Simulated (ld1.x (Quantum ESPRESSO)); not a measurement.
Pm: excitation energies, all-electron against PAW

```
Element                 : promethium (Pm)
Generator               : ld1.x (Quantum ESPRESSO) 7.5
Type                    : PAW
Functional              : PBE
Relativity              : scalar-relativistic
Frozen core             : [Kr] 4d10
Valence charge          : 15
Reference configuration : 4f5 5s2 5p6 5d0 6s1 6p1
Partial waves           : 5s (bound): rcut 2.10, rcutus 2.60 bohr; 6s (bound): rcut 2.10, rcutus 2.60 bohr; 5p (bound): rcut 2.20, rcutus 2.35 bohr; 6p (bound): rcut 2.20, rcutus 2.35 bohr; 5d (bound, empty): rcut 2.85, rcutus 3.85 bohr; 5d channel at 0.95 Ry: rcut 2.85, rcutus 3.85 bohr; 4f (bound): rcut 1.10, rcutus 1.20 bohr; 4f channel at 0.45 Ry: rcut 1.10, rcutus 1.20 bohr
Local potential         : all-electron potential smoothed inside 1.75 bohr (lloc = -1)
Core correction         : a·sin(br)/r model core, default radius (ld1.x builds one for every PAW set, though the input has nlcc=.false.)
Augmentation charge     : BESSEL, radius 0.95 bohr
```

Energies are relative to the spin-unpolarised reference configuration 4f5 5s2 5p6 5d0 6s1 6p1; without spin polarisation the order of configurations can differ from experiment. Not all tests gave a result: test run stopped at test 4 of 7 (negative rho).

```tsv
valence configuration	charge	ΔE all-electron (eV)	error AE − PS (meV)
4f5 5s2 5p6 5d0 6s2 6p0	0	-2.384	+9.7
4f5 5s2 5p6 5d0 6s1 6p0	+1	3.489	-1.3
4f5 5s2 5p6 5d0 6s0 6p0	+2	14.429	+13
```

The calculation behind this took 2.3 s (wall time) on one thread (processor not recorded).
